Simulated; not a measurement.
Values are calculated unless marked as measured or tabulated.
Species: Fl I. Configuration: [Rn] 5f14 6d10 7s2 7p2 (a chosen configuration; the ground configuration is not known). Code: a radial shooting solver on a logarithmic mesh with Libxc functionals. Model: Dirac Kohn-Sham, PBE, spin-unpolarised, spherical densities, finite nucleus; open shells fill j = l - 1/2 first; Fermi nuclear charge, rms radius 6.1 fm (estimated from 0.836 A^(1/3) + 0.57 fm).

Spin-orbit splittings of the eigenvalues, e(l+1/2) - e(l-1/2), with zeta = 2 splitting/(2l+1) and mean radii in bohr:

shell	occ.	splitting (eV)	zeta (eV)	<r> j=l-1/2	<r> j=l+1/2
2p	6	12010	8009	0.02992	0.04369
3p	6	2913	1942	0.09524	0.1198
3d	10	485.8	194.3	0.1020	0.1085
4p	6	834.7	556.4	0.2170	0.2615
4d	10	132.0	52.82	0.2527	0.2643
4f	14	39.07	11.16	0.2434	0.2488
5p	6	241.8	161.2	0.4437	0.5302
5d	10	33.80	13.52	0.5584	0.5836
5f	14	7.370	2.106	0.6666	0.6824
6p	6	52.52	35.02	0.9400	1.168
6d	10	4.259	1.704	1.497	1.618
7p	2	3.515	2.343	2.821	4.419

Timing: the calculation behind this took 0.21 s (wall time) on one thread (processor not recorded).
